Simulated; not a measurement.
## Redistribution: C3H6FI + CHCl2I → C3H6I2 + CHCl2F

Gas-phase species: C3H6FI `CC(I)CF`, singlet; CHCl2I (dichloroiodomethane) `ClC(Cl)I`, singlet; C3H6I2 (1,2-diiodopropane) `CC(I)CI`, singlet; CHCl2F `FC(Cl)Cl`, singlet. The partners trade F for I; both sit on C, so the bond types are kept.

Shapes, held fixed at every level: PBE0-D4/def2-TZVP. Flexible molecules stand in one conformer, not always the lowest. Programs: an electronic-structure code. Electronic energies: no zero-point or thermal term.

| level | kind | ΔE (kJ/mol) | less CCSD(T)/def2-TZVPP |
| --- | --- | --- | --- |
| HF/def2-TZVPP | Hartree–Fock | -40.6 | +2.0 |
| r2SCAN-D4/def2-TZVPP | meta-GGA | -45.6 | -3.0 |
| B3LYP-D4/def2-TZVPP | global hybrid | -40.0 | +2.6 |
| PBE0-D4/def2-TZVPP | global hybrid | -43.5 | -0.9 |
| wB97M-V/def2-TZVPP | range-separated hybrid | -40.6 | +2.0 |
| wB97X-V/def2-TZVPP | range-separated hybrid | -39.4 | +3.2 |
| CCSD(T)/def2-TZVPP | coupled cluster or CI | -42.6 | 0.0 |

The highest level, CCSD(T)/def2-TZVPP, gives ΔE = -42.6 kJ/mol; the levels span -45.6 to -39.4. The column of differences is taken from that level and isn't an error. No measured value is set beside it here. For atoms past krypton def2 sets carry core potentials with scalar relativity. Outer-core shells of I are correlated, in sets that cover them unevenly.

Run times: 27 timed runs behind this (inputs of 5 to 11 atoms) needed 1.8 s to 5.7 min of wall time each (median 6.5 s), on 2 to 4 threads of AMD EPYC 7R13 or Arm Neoverse V2 (where recorded), plus one NVIDIA H100 GPU for 7 of the runs. Some hosts and some GPUs were shared with other jobs. The program was a development build.
